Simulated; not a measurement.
Reaction (ligand exchange at the Si–C bond): `S[SiH2]C1=CC1` + `[OH][AlH2]` → `[AlH2][O][SiH2]S` + `C1=CC1`

Calculated with an electronic-structure code (gas phase, PBE0-D4/def2-TZVP geometries, no zero-point term in ΔE). CCSD(T)/CBS is the MP2 limit (def2-TZVPP, def2-QZVPP) plus CCSD(T) − MP2 in def2-TZVPP, frozen cores. This one scheme is used for every species. One conformer a species, not always the lowest.

```tsv
species	CCSD(T)/CBS(def2) energy (Eh)
`S[SiH2]C1=CC1`	-804.56150
`[OH][AlH2]`	-319.03157
`[AlH2][O][SiH2]S`	-1007.16932
`C1=CC1`	-116.45901
```

(1) Work out ΔE.

Largest T1 diagnostic among the species: 0.012.

Answers

(1) ΔE = (-1007.16932) + (-116.45901) − (-804.56150) − (-319.03157) = -0.03526 Eh = -92.6 kJ/mol.

In def2-TZVPP, CCSD(T) changes the Hartree–Fock value by +20.1 kJ/mol (the triples alone add +3.8 kJ/mol) and MP2 changes it by +23.1 kJ/mol. From PBE to PBE0 (25 % exact exchange), in def2-TZVPP and without D4, ΔE moves by −6.8 kJ/mol.

Wall-clock time of a run on species here: CCSD(T)/def2-QZVPP single point, 30 s. It ran on 2 threads (processor not recorded). Development build of the program.
